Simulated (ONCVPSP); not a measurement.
# thallium (Tl): ONCV pseudisation with PBE, scalar-relativistic reference atom.

The input file (ONCVPSP 4.0.1):

```
# ATOM AND REFERENCE CONFIGURATION
# atsym  z   nc   nv     iexc    psfile
  Tl 81.00   12    3        4      upf
#
#   n    l    f
    1    0    2.00
    2    0    2.00
    2    1    6.00
    3    0    2.00
    3    1    6.00
    3    2   10.00
    4    0    2.00
    4    1    6.00
    4    2   10.00
    4    3   14.00
    5    0    2.00
    5    1    6.00
    5    2   10.00
    6    0    2.00
    6    1    0.50
#
# PSEUDOPOTENTIAL AND OPTIMIZATION
# lmax
    2
#
#   l,   rc,      ep,       ncon, nbas, qcut
    0    1.70    0.00    4    8    3.80
    1    2.20    0.00    4    9    4.40
    2    1.85    0.00    4    9   10.00
#
# LOCAL POTENTIAL
# lloc, lpopt,  rc(5),   dvloc0
    4    5    1.65    6.00
#
# VANDERBILT-KLEINMAN-BYLANDER PROJECTORs
# l, nproj, debl
    0    1    2.90
    1    3    3.90
    2    2    2.40
#
# MODEL CORE CHARGE
# icmod, fcfact, rcfact
    4    0.75    0.00
#
# LOG DERIVATIVE ANALYSIS
# epsh1, epsh2, depsh
   -2.00    5.00    0.02
#
# OUTPUT GRID
# rlmax, drl
    6.00    0.01
#
# TEST CONFIGURATIONS
# ncnf
    4
# nvcnf
#   n    l    f
    3
    5    2   10.00
    6    0    2.00
    6    1    1.00
#
    3
    5    2   10.00
    6    0    2.00
    6    1    0.00
#
    3
    5    2   10.00
    6    0    1.00
    6    1    0.00
#
    3
    5    2   10.00
    6    0    1.00
    6    1    2.00
#
```

Command:

```bash
oncvpsp.x < Tl.dat > Tl.out
```

Resulting log (shortened: citation, most of the input echo, consistency checks and plot data are left out):

```
ONCVPSP  (Optimized Norm-Conservinng Vanderbilt PSeudopotential)
scalar-relativistic version 4.0.1

#   n    l    f        energy (Ha)
    1    0    2.00    -3.1472923E+03
    2    0    2.00    -5.6046351E+02
    2    1    6.00    -4.8196295E+02
    3    0    2.00    -1.3387349E+02
    3    1    6.00    -1.1128553E+02
    3    2   10.00    -8.7913623E+01
    4    0    2.00    -2.9977384E+01
    4    1    6.00    -2.2575168E+01
    4    2   10.00    -1.3906985E+01
    4    3   14.00    -4.3155054E+00
    5    0    2.00    -4.9394387E+00
    5    1    6.00    -2.9219499E+00
    5    2   10.00    -6.9432278E-01
    6    0    2.00    -4.6836773E-01
    6    1    0.50    -1.8794402E-01

Reference configufation results
  iterations    25
  all-electron total energy (Ha)   -2.02458772D+04

Begin loop to  construct optimized pseudo wave functions
and semi-local pseudopoentials for all angular momenta

Calculating optimized projector #   1

 for l=   0

    Fraction of norm inside rc  0.177040
    Optimizing pswf for qcut=   3.79 a_B^-1,  ecut=   7.19 Ha

optimize: ERROR ps0norm > uunorm, code will stop
```

The run stopped because the continuity conditions at rc already need more norm inside rc than the all-electron wave has, so norm conservation cannot be met.

The run took about 0.46 s on one core of a shared server CPU.
